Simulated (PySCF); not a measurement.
Compound: C6H14OP2.
Structure used (GFN2-xTB), in Å, numbered top down from 1:
```
atom  x, y, z in Å
C1    -1.8553   -1.5623   -0.1057
P2    -1.7073    0.1229   -0.8504
C3    -2.7186    1.0441    0.3931
P4     0.2094    0.5437    0.1847
C5     0.6453    2.2733   -0.2545
O6     0.1837    0.3048    1.6396
C7     1.4571   -0.4531   -0.6964
C8     2.7801   -0.5996   -0.0044
C9     1.8387   -1.7535   -0.0582
H10   -1.5828   -1.5302    0.9494
H11   -1.1988   -2.2521   -0.6340
H12   -2.8827   -1.9086   -0.2115
H13   -2.3234    0.8778    1.3956
H14   -2.7033    2.1085    0.1637
H15   -3.7488    0.6947    0.3392
H16    0.5808    2.4294   -1.3272
H17    1.6575    2.4688    0.0955
H18   -0.0417    2.9408    0.2617
H19    1.4300   -0.3876   -1.7759
H20    2.8941   -0.1016    0.9480
H21    3.6774   -0.6230   -0.6052
H22    1.3330   -2.0169    0.8596
H23    2.0710   -2.5931   -0.6968
```

Probes without a nucleus sit at each ring's centroid and 1 Å off its mean plane on both sides; NICS is minus the shielding there, NICSzz its component along the normal. Level: GIAO PBE0/pcSseg-1 (PySCF, non-relativistic, gas phase) on the GFN2-xTB geometry, one conformer.

Ring bond lengths (Å), with Mayer bond orders in brackets: C7–C8 1.500 (0.94), C8–C9 1.490 (0.99), C9–C7 1.498 (0.94).

**Question.** What do the NICS probes read (ppm)?

**Answer.** 
```
    ring                                            type  NICS(0)  NICS(1), two faces  NICS(1)zz, two faces  rms pucker (Å)  centre to ring atoms, mean (Å)
C7–C8–C9  3-membered carbocycle; formal bonds all single    -45.1         -8.6 / -9.7         -24.3 / -24.3            0.00                            0.86
```

**Question.** What do they say, and how far can they be read as aromaticity?

**Answer.** 
- C7–C8–C9: mean NICS(1)zz -24.3 ppm, shielded. C7, C8, C9 have four or more neighbours, and the NICS criterion for π rings isn't applied. NICS(0) lies 36 ppm below the mean NICS(1).

**Question.** List the ring angles and the Hirshfeld charges of the ring atoms.

**Answer.** 
- C7–C8–C9: C7 59.6° (-0.094 e), C8 60.1° (-0.083 e), C9 60.3° (-0.083 e); sum 180.0° against 180° for a flat convex ring.

On one thread of an Arm Neoverse V2, shared host with 96 logical CPUs at a one-minute load of 13, this took 42 s wall and 1.1 GiB of memory at its peak. This is the whole shielding run at PBE0/pcSseg-1, SCF included.
